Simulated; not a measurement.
Reactions of `[CH3][AlH][SiH2][AlH2]`.

Gas-phase electronic energies from the program, PBE0-D4/def2-TZVP geometries. CCSD(T)/CBS is the MP2 limit (def2-TZVPP, def2-QZVPP) plus CCSD(T) − MP2 in def2-TZVPP, frozen cores. This one scheme is used for every species, atoms too. DFT in def2-TZVPP. Open shells (•) are unrestricted, without spin–orbit coupling. Spin–orbit coupling would lower the free atoms: a little for Al, C, Si. def2 core potentials past Kr. For Sb, Se outer-core shells are correlated without core-valence functions, so the limit isn't a true one: a few kJ/mol of doubt a bond, and 10 to 20 or more in all where bonds break to atoms. Scalar relativity is left out up to krypton. Each species was taken in one conformer, which may not be the lowest. Close contacts that the SMILES don't draw, and that count in the energies: H···Al 1.98 Å in `[CH3][AlH][SiH2]S[SiH3]`; H···Al 1.94 Å in `B[Se][AlH][CH3]`; H···Al 2.01 Å in `B[CH](B)[AlH2]`.

| reaction | PBE0-D4 (kJ/mol) |
| --- | --- |
| `[CH3][AlH][SiH2][AlH2]` + NH₃ → `N[SiH2][AlH2]` + `[CH3][AlH2]` | 7 |
| `[CH3][AlH][SiH2][AlH2]` + `[SbH3]` → `[CH3][AlH][SiH2][SbH2]` + `[AlH3]` | -33 |
| `[CH3][AlH][SiH2][AlH2]` + `CB[SiH2]S` → `CB[SiH2][AlH2]` + `[CH3][AlH][SiH2]S` | 7 |
| `[CH3][AlH][SiH2][AlH2]` → 2 Al• + C• + 8 H• + Si• | 3470 |
| `[CH3][AlH][SiH2][AlH2]` + `NBO` → `[CH3][AlH][O]BN` + `[AlH2][SiH3]` | -106 |
| `[CH3][AlH][SiH2][AlH2]` + `[SiH3]S` → `[CH3][AlH][SiH2]S[SiH3]` + `[AlH3]` | -54 |
| `[CH3][AlH][SiH2][AlH2]` + `B[SeH]` → `B[Se][AlH][CH3]` + `[AlH2][SiH3]` | -99 |
| `[CH3][AlH][SiH2][AlH2]` + `BC(B)C` → `B[CH](B)[AlH2]` + `[CH3][AlH][SiH2]C` | -98 |
| `[CH3][AlH][SiH2][AlH2]` + `CB([SiH3])[SiH3]` → `[AlH2][B]([SiH3])[SiH3]` + `[CH3][AlH][SiH2]C` | 41 |
| `[CH3][AlH][SiH2][AlH2]` + `C=N` → `[CH3][AlH][CH]=N` + `[AlH2][SiH3]` | 41 |

Task: Give the CCSD(T)/CBS values in the same order. (An estimate is asked.)

Result: the program gave: -5, -39, 8, 3507, -124, -58, -109, -100, 34, 30 kJ/mol.

Largest T1 diagnostic: 0.018, for Al•.

Wall times of runs on species here (4 to 14 atoms): PBE0-D4/def2-TZVPP single point (24 runs), 0.35 to 5.5 s each on 2 to 4 threads, plus one NVIDIA H100 GPU for one of the runs; PBE0-D4/def2-TZVP vibrational analysis (19 runs), 3.5 s to 4.4 min each on 2 to 4 threads, plus one NVIDIA H100 GPU for one of the runs. They ran on various AMD EPYC and Arm Neoverse processors (where recorded). Some hosts and some GPUs were shared with other jobs. The program was a development build.
